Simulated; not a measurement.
Species: Al12N+, charge 1, multiplicity 1, gas phase. Level: PBE-D3(BJ)/def2-SVPD // B3LYP-D3(BJ)/def2-SVP. The geometry has Ih symmetry (within 0.05 Å) and had no frequency check at the DFT level, so a distortion to lower symmetry isn't ruled out. 1 Ha = 27.2114 eV.

| state (all at the geometry of the parent) | total energy (Ha) |
|---|---|
| parent, N electrons | -2961.34010 |
| N − 1 electrons | -2960.96622 |
| N + 1 electrons | -2961.54422 |

Task: Work out the vertical ionisation energy, the vertical electron affinity, and from them the chemical potential μ = −(IE + EA)/2, the hardness η = IE − EA and the electrophilicity μ²/(2η).

Result: IE = E(N − 1) − E(N) = 0.37388 Ha = 10.17 eV. EA = E(N) − E(N + 1) = 0.20412 Ha = 5.55 eV. Both are measured against an electron at rest far away. Fundamental gap IE − EA = 4.62 eV. μ = −(10.17 + 5.55)/2 = -7.86 eV. η = 4.62 eV. μ²/(2η) = 6.69 eV.
